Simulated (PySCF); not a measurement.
**C₆ coefficients of unlike pairs at B3LYP**

Calculated with PySCF 2.14 from the dipole response of each species, C₆(A,B) = (3/π) ∫ α_A(iu) α_B(iu) du, in atomic units, from isotropic polarisabilities. For ions this is the dispersion term alone; charge-induced terms of lower order in 1/R come first.

```tsv
species	configuration	basis	relativity	α (bohr³)	C₆ (like pair)
At²⁺	[Xe] 4f14 5d10 6s2 6p3 (4S)	aug-cc-pVQZ-PP with ECP60MDF (7s7p5d3f2g)	core potential	15.78	127.7
Kr	[Kr] (1S)	aug-cc-pVDZ-PP with ECP10MDF (5s4p3d)	core potential	16.00	123.2
Xe³⁺	[Kr] 4d10 5s2 5p3 (4S)	x2c-TZVPPall with one added diffuse shell each of s, p, d, f type (9s7p5d3f)	spin-free X2C	9.316	54.53
```

Problem. Estimate C₆ for Xe³⁺ with Kr.

Solution. The integral gives 80.91. The combination rule 2 C_A C_B / (C_A α_B/α_A + C_B α_A/α_B) gives 81.24 and the geometric mean 81.97.

No spin-orbit coupling is included, so At²⁺, close to jj coupling, stand for model states.

The other pairs:

| pair | C₆ |
| --- | --- |
| Xe³⁺, At²⁺ | 83.11 |
| Kr, At²⁺ | 124.9 |
